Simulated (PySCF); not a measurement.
## A survey of ³³S NMR shifts

- shieldings: GIAO PBE0/pcSseg-1
- GFN2-xTB geometry
- run in PySCF
- gas phase, relativity neglected, fast rotation and ring inversion assumed for equivalent nuclei, a single conformation

Shieldings were converted by a linear fit to measured shifts: ³³S: δ = 158.28 − 0.937σ (rms 33.3 ppm, 20 shifts vs sulfate, solution or neat liquid). A few per cent of atoms miss by over 2 rms, more outside the fitted compound classes.

Task: Give the ³³S shifts of `OCP1(=S)C=CCC=C1`, `CS[SiH2]C(F)(F)F`, `C[Si@@H](S)C(F)(F)F`.

Result: 
```json
{"compound": "OCP1(=S)C=CCC=C1", "environment": "sulfur bonded to P", "δ (ppm)": "-530"}
{"compound": "CS[SiH2]C(F)(F)F", "environment": "sulfur bonded to C, Si", "δ (ppm)": "-529"}
{"compound": "C[Si@@H](S)C(F)(F)F", "environment": "sulfur bonded to Si, H", "δ (ppm)": "-568"}
```

Task: Order these by ³³S shift, lowest first.
A. CSC[Si](F)(F)F
B. CC(F)(F)[Si@@H](F)S
C. F[SiH2]SCC(F)F

Result: B (-535 ppm, sulfur bonded to Si, H), C (-462 ppm, sulfur bonded to C, Si), A (-386 ppm, sulfide sulfur).

Run times: 6 timed runs behind this (PBE0/pcSseg-1 NMR shielding; inputs of 12 to 18 atoms) took 16 to 77 s of wall time each (median 40 s), on one thread of various Arm Neoverse and Intel Xeon processors. The hosts were shared with other jobs, which can slow a run.
